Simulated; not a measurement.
Results at the PBE0-D4/def2-TZVP geometry: LUMO energy (PBE0/def2-TZVPP) -0.08 eV; LUMO energy (PBE/def2-TZVPP) -1.01 eV; HOMO energy (PBE0/def2-TZVPP) -6.65 eV.

Each molecule was computed in one conformer, which needn't be the lowest.

(1) Which molecule gave them?
A. `CC(C)(C)[NH][Sn]([CH3])([CH3])[Cl]`
B. `[F][Sn]([SiH3])([Cl])[Cl]`
C. `[F][SnH3]`
D. `[Cl][SnH3]`

Results:

(1) A. The others give `[F][SnH3]`: -0.83, -1.62, -9.37; `[F][Sn]([SiH3])([Cl])[Cl]`: -2.09, -2.98, -8.89; `[Cl][SnH3]`: -0.87, -1.70, -8.63.

Wall times of runs on species here: PBE0-D4/def2-TZVP vibrational analysis (3 runs), 15 s to 2.1 min each. They ran on 2 to 4 threads (processor not recorded). Development build of the program.
